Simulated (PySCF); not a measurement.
Isomers of C3H3F3O2, mass 128.009 u with the commonest isotopes. Computed with PBE0-D3(BJ)/def2-SVP geometry optimisation, gas phase (PySCF). One conformer each, none proved a minimum here; rigid rotors.

Question: Order these by dipole moment, smallest first.
A. `[O:1]=[C:2]([OH:3])[CH2:4][C:5]([F:6])([F:7])[F:8]` with O1–C2–O3–H -2°, O1–C2–C4–C5 122° (CF3CH2CO2H)
B. `[F:1][CH:2]1[O:3][C@@H:4]([F:5])[C@H:6]([F:7])[O:8]1` with F1–C2–O3–C4 -119°, C2–O3–C4–F5 -103°, O3–C4–C6–F7 94°, C4–C6–O8–C2 27°
C. `[CH3:1][O:2][C:3](=[O:4])[C:5]([F:6])([F:7])[F:8]` with C1–O2–C3–O4 0°

Answer: B (1.35 D), A (1.69 D), C (2.81 D).

Question: Order these by rotational constant C, smallest first.
A. `[O:1]=[C:2]([OH:3])[CH2:4][C:5]([F:6])([F:7])[F:8]` with O1–C2–O3–H -2°, O1–C2–C4–C5 122°
B. `[CH3:1][O:2][C:3](=[O:4])[C:5]([F:6])([F:7])[F:8]` with C1–O2–C3–O4 0°
C. `[F:1][CH:2]1[O:3][C@@H:4]([F:5])[C@H:6]([F:7])[O:8]1` with F1–C2–O3–C4 -119°, C2–O3–C4–F5 -103°, O3–C4–C6–F7 94°, C4–C6–O8–C2 27°

Answer: A (1286 MHz), B (1342 MHz), C (1517 MHz).

Question: Order these by out-of-plane moment Σ m c² = (Ia + Ib − Ic)/2, smallest first.
A. `[CH3:1][O:2][C:3](=[O:4])[C:5]([F:6])([F:7])[F:8]` with C1–O2–C3–O4 0°
B. `[O:1]=[C:2]([OH:3])[CH2:4][C:5]([F:6])([F:7])[F:8]` with O1–C2–O3–H -2°, O1–C2–C4–C5 122°
C. `[F:1][CH:2]1[O:3][C@@H:4]([F:5])[C@H:6]([F:7])[O:8]1` with F1–C2–O3–C4 -119°, C2–O3–C4–F5 -103°, O3–C4–C6–F7 94°, C4–C6–O8–C2 27°

Answer: C (40.19 u·Å²), A (45.79 u·Å²), B (48.18 u·Å²).

| SMILES | point group | Ia (u·Å²) | Ib (u·Å²) | Ic (u·Å²) | κ | μa (D) | μb (D) | μc (D) |
| --- | --- | --- | --- | --- | --- | --- | --- | --- |
| FC1O[C@@H](F)[C@H](F)O1 | C1 | 168.30 | 245.14 | 333.07 | -0.27 | 1.23 | 0.05 | 0.54 |
| COC(=O)C(F)(F)F | near Cs | 139.11 | 329.11 | 376.63 | -0.83 | 2.55 | 1.18 | 0.01 |
| O=C(O)CC(F)(F)F | C1 | 132.92 | 356.49 | 393.06 | -0.90 | 0.84 | 0.85 | 1.19 |

Run times: 3 timed runs behind this (PBE0-D3(BJ)/def2-SVP geometry optimisation; inputs of 11 atoms) needed 42 to 50 s of wall time each, on one thread of Arm Neoverse V2 (where recorded). Some hosts were shared with other jobs, which can slow a run.
